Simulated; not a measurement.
The structure below was handed to an optimiser as a first guess. Al(Me)H (intended: SMILES [CH3][AlH]), torsions set: H6-Al1-C2-H3 = 0 deg.

```xyz
6

Al    -0.3318    -1.3700    -0.1725
C      0.3773     0.4610     0.2490
H     -0.2072     1.2517    -0.2374
H      1.4212     0.6058    -0.0602
H      0.3368     0.6625     1.3278
H     -1.5963    -1.6110    -1.1069
```
Charge 0, spin multiplicity 2.

Method: PBE-D3(BJ)/def2-TZVP, unrestricted as run.

After 5 energy evaluations the energy has fallen by 0.024 eV and the intended bonds are there. The end point (Cs): first-order saddle, 108i cm⁻¹. The set torsions now read -1°. The lowest imaginary mode moves mainly H6, H5, H4. The symmetry of the start probably held the run here.
Pushed off the saddle, the structure relaxes by a further 0.012 eV and now the bonds are those of the previous point (now against before: another conformation, H–Al–C–H torsions 58/180° against 1/119/122°). The end point (Cs): minimum. The set torsions now read -58°.

Final geometry:
Distances (Å): Al1–C2 1.978, Al1–H6 1.623, C2–H3 1.103, C2–H4 1.098, C2–H5 1.103; angles (°): C2–Al1–H6 117.2, Al1–C2–H3 109.1, Al1–C2–H4 114.5, Al1–C2–H5 109.1, H3–C2–H4 108.4, H3–C2–H5 107.0, H4–C2–H5 108.4.

At the end point <S²> = 0.75. Bonds are judged by distance (1.2 times the sum of covalent radii, 1.32 for bridging hydrogen, 1.5 where pieces are held stiffly; atoms across a flat four-ring of two O, N, S or halogen bridges, and doubly bridged s-block atoms, are not joined).

The first relaxation and Hessian took roughly 40 core-seconds.
